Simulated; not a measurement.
The geometry has Ih symmetry (within 0.05 Å) and had no frequency check at the DFT level, so a distortion to lower symmetry isn't ruled out.

**Al12P+ (charge 1, multiplicity 1)**

These are the program with PBE0-D3(BJ)/def2-SVPD // B3LYP-D3(BJ)/def2-SVP values and carry that method's errors.

| Quantity | Value |
|---|---|
| HOMO | -9.17 eV |
| LUMO | -5.92 eV |
| HOMO–LUMO gap | 3.25 eV |
| vertical ionisation energy (Delta-SCF) | 10.38 eV |
| vertical electron affinity (Delta-SCF) | 4.82 eV |
| total energy | -3248.1381 Ha |

```xyz
13

P     -0.0001     0.0004     0.0002
Al    -1.2656     2.0364     1.1462
Al     0.8340     2.4380    -0.6526
Al    -0.8334    -2.4381     0.6529
Al     1.6098    -1.4277     1.5604
Al    -1.6099     1.4278    -1.5601
Al     1.3427     1.3372     1.8649
Al    -0.7860    -0.3528     2.5140
Al     1.2655    -2.0363    -1.1465
Al    -1.3429    -1.3373    -1.8649
Al     0.7857     0.3533    -2.5143
Al     2.6110     0.2970    -0.3970
Al    -2.6109    -0.2976     0.3969
```
Charge +1, spin multiplicity 1.
